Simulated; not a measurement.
All-electron atom: Hs3+ in [Rn] 5f14 6d4 7d1 (not the ground configuration). All-electron calculation, non-relativistic Kohn-Sham, r2SCAN, spin-polarised, spherical densities, point nucleus; open shells are filled with parallel spins first; meta-GGA in the generalised Kohn-Sham scheme; relativity is left out, which matters for an element this heavy. Program: a radial shooting solver on a logarithmic mesh with Libxc functionals. Some entries of the table are withheld. Estimate them.

orbital  occ.  eigenvalue (hartree)  <r^2> (bohr^2)
1s down     1             -5156.079       0.0002613
1s up       1             -5156.079       0.0002613
2s up       1             -926.3977        0.003964
2s down     1             -926.3870        0.003964
2p up       3             -900.8226        0.002899
2p down     3             -900.8150        0.002899
3s up       1             -247.7125         0.02330
3s down     1             -247.7105         0.02330
3p up       3             -234.7820         0.02110
3p down     3             -234.7801         0.02110
3d up       5             -210.6370         0.01574
3d down     5             -210.6317         0.01574
4s up       1             -69.36711         0.09877
4s down     1             -69.36477         0.09876
4p up       3             -63.03804         0.09763
4p down     3             -63.03460         0.09762
4d up       5             -51.16848         0.09338
4d down     5             -51.16255         0.09337
4f up       7             -34.52226         0.08061
4f down     7             -34.51612         0.08060
5s up       1             -17.32159          0.3842
5s down     1             -17.31016          0.3844
5p up       3             -14.59525          0.4069
5p down     3             -14.58429          0.4071
5d up       5              -9.67492          0.4667
5d down     5              -9.66347          0.4663
6s up       1              -3.68214             (1)
6s down     1              -3.58241             (2)
5f up       7              -3.52260          0.6783
5f down     7              -3.50115          0.6690
6p up       3              -2.82986             (3)
6p down     3              -2.71310             (4)
6d up       4                   (5)           3.345
6d down     0                   (6)           3.281
7d up       1              -0.54143           20.54

Answer. 
(1) 6s up <r^2> (bohr^2): 1.781
(2) 6s down <r^2> (bohr^2): 1.748
(3) 6p up <r^2> (bohr^2): 2.111
(4) 6p down <r^2> (bohr^2): 2.064
(5) 6d up eigenvalue (hartree): -1.50096
(6) 6d down eigenvalue (hartree): -1.34881

Run time: the calculation behind this took 0.55 s (wall time) on one thread (processor not recorded).
